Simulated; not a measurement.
Species: Fl. Configuration: [Rn] 5f14 6d10 7s2 7p2 (a chosen configuration; the ground configuration is not known). All-electron calculation, scalar-relativistic Kohn-Sham, MS2 meta-GGA, spin-unpolarised, spherical densities, finite nucleus; meta-GGA in the generalised Kohn-Sham scheme; Fermi nuclear charge, rms radius 6.1 fm (estimated from 0.836 A^(1/3) + 0.57 fm). Program: a radial shooting solver on a logarithmic mesh with Libxc functionals.

Local quantities along the radius. ELF = 1/(1 + alpha^2) is the electron localisation function; alpha = (tau - tau_W)/tau_unif compares the Pauli kinetic energy density with that of the uniform gas. tau is taken from the large components.

```
   r/bohr * ELF (the largest magnitude, 1, reaches the edge; | marks zero)
 0.001168 |                                                      *
 0.001609 |                                                      *
 0.002233 |                                                      *
 0.003076 |                                                      *
  0.00427 |                                                     *
 0.005927 |                                                 *
 0.008162 |                                    *
  0.01133 |                   *
   0.0156 |                    *
  0.02166 |                                   *
  0.02983 |                                         *
  0.04141 |                             *
  0.05749 |                   *
  0.07917 |                                  *
   0.1099 |                                *
   0.1513 |                  *
   0.2101 |                                    *
   0.2893 |                           *
   0.4016 |                     *
   0.5575 |                                  *
   0.7678 |                       *
    1.066 |                            *
    1.468 |                             *
    2.038 |                        *
    2.806 |                  *
    3.895 |            *
    5.407 |        *
    7.447 | *
    10.34 *
```

On this mesh the ELF has minima near r = 0.013, 0.057, 0.15, 0.34, 0.77 bohr, which separate the shells, and maxima near 0.030 (0.76), 0.093 (0.69), 0.25 (0.68), 0.56 (0.64), 1.3 (0.57).

The run behind this took 0.23 s of wall time on one thread (processor not recorded).
